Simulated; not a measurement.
Reactions of `[NH2][Al]([F])[SH]`.

Isolated molecules relaxed with PBE0-D4/def2-TZVP; ΔE leaves out vibrations. CBS: MP2 limit from def2 TZ/QZ plus the TZ coupled-cluster correction, frozen cores. This one scheme is used for every species. DFT in def2-TZVPP. B3LYP here is the variant with VWN-RPA as its local correlation; programs differ in this. def2 core potentials past Kr. For Br, I outer-core shells are correlated without core-valence functions, which leaves a few kJ/mol of doubt a bond. Scalar relativity is left out up to krypton. Each species was taken in one conformer, which may not be the lowest.

```tsv
reaction	B3LYP-D4 (kcal/mol)	CCSD(T)/CBS(def2) (kcal/mol)
`[NH2][Al]([F])[SH]` + `ClC[SiH](Cl)I` → `[F][Al]([SH])[Cl]` + `NC[SiH](Cl)I`	-11.8	-11.7
`[NH2][Al]([F])[SH]` + NH₃ → `[NH2][Al]([NH2])[SH]` + H–F	24.9	23.9
`[NH2][Al]([F])[SH]` + silanol → `[NH2][Al]([SH])[O][SiH3]` + H–F	5.7	5.2
`[NH2][Al]([F])[SH]` + `BCOC` → `BC[O][Al]([F])[SH]` + CH₃NH₂	-8.8	-8.6
`[NH2][Al]([F])[SH]` + HBr → `[F][Al]([SH])[Br]` + NH₃	-15.4	-16.6
`[NH2][Al]([F])[SH]` + HCl → `[NH2][Al]([SH])[Cl]` + H–F	5.7	4.5
`[NH2][Al]([F])[SH]` + HBr → `[NH2][Al]([F])[Br]` + H₂S	-11.7	-12.2
`[NH2][Al]([F])[SH]` + NH₃ → `[NH2][Al]([NH2])[F]` + H₂S	5.5	6.1
`[NH2][Al]([F])[SH]` + `[SiH3]N[SiH2]S` → `[NH2][Al]([SH])[SH]` + `F[SiH2]N[SiH3]`	-2.6	-3.1
`[NH2][Al]([F])[SH]` + `N=CCS` → `N=[CH][Al]([F])[SH]` + `NCS`	36.3	36.9
```

Largest T1 diagnostic: 0.013, for `N=[CH][Al]([F])[SH]`.

Wall-clock times of runs on species here (2 to 11 atoms): PBE0-D4/def2-TZVPP single point (25 runs), 0.15 to 30 s each on 2 to 4 threads; PBE0-D4/def2-TZVP vibrational analysis (22 runs), 1.2 s to 3.1 min each on 2 to 4 threads, plus one NVIDIA H100 GPU for one of the runs. They ran on various AMD EPYC and Arm Neoverse processors (where recorded). Some hosts and some GPUs were shared, so the times are rough. The program was a development build.
